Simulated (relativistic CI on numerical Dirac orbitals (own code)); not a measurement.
Method of calculation: Dirac-Coulomb-Breit CI, KLI orbitals optimised for each configuration, a model potential for QED, unscaled Slater integrals (own radial code, finite nucleus).

Configurations in the expansion (outside the closed core [Kr] 4d10 4f14): 5s2 5p6 5d6, 5s2 5p6 5d5 5f, 5s2 5p5 5d7, 5s2 5p6 5d5 6s, 5s2 5p6 5d5 6p, 5s2 5p6 5d5 5g, 5s 5p6 5d7, 5s2 5p5 5d6 5f, 5s2 5p6 5d4 5f 6s, 5s2 5p6 5d4 6s 6p, 5s2 5p5 5d6 5g, 5s2 5p6 5d5 7s, 5s 5p6 5d6 5f, 5s2 5p6 5d5 8s, 5s2 5p6 5d4 6s2, 5s2 5p6 5d3 5f 6s2, 5s2 5p6 5d3 6s2 6p, 5s2 5p6 5d3 5g 6s2, 5p6 5d8, 5p5 5d9, 5s 5p6 5d5 6s2, 5s 5p6 5d4 5f 6s2, 5s 5p6 5d4 6s2 6p, 5s 5p6 5d4 5g 6s2. Double excitations out of closed p, d and f shells are left out; levels of such configurations are missing from the list, as are those of other unlisted configurations, and high levels can miss mixing partners. These lack a partner that the ground configuration has and come out too high: 5s2 5p5 5d6 5f, 5s2 5p5 5d6 5g.

At this charge energies of transitions that change n are usually good to better than 1 %, and those within a shell (Δn = 0) to a few per cent. Terms inside the open d or f shell come out 10 to 20 % too wide with unscaled integrals. Levels and lines within the n = 5 or 6 shells can be off by up to 10 % or somewhat more, and those that change n by about 2 %, since core polarisation is missing.

Outline of the computed level scheme of Ac XVI. Lowest level of each configuration: 5s2 5p6 5d6 5D_4 at 0.0000 eV; 5s2 5p6 5d5 6s 7S_3 at 75.9143 eV.

LS names give the leading component of a level, which can be under half, so a name can repeat, a term be missing and a line seem to break the LS rules.

Timing: the calculation behind this needed 17 s (wall time) on one thread of Intel Xeon Platinum 8488C (Sapphire Rapids). The host was shared with other jobs, which can slow a run.
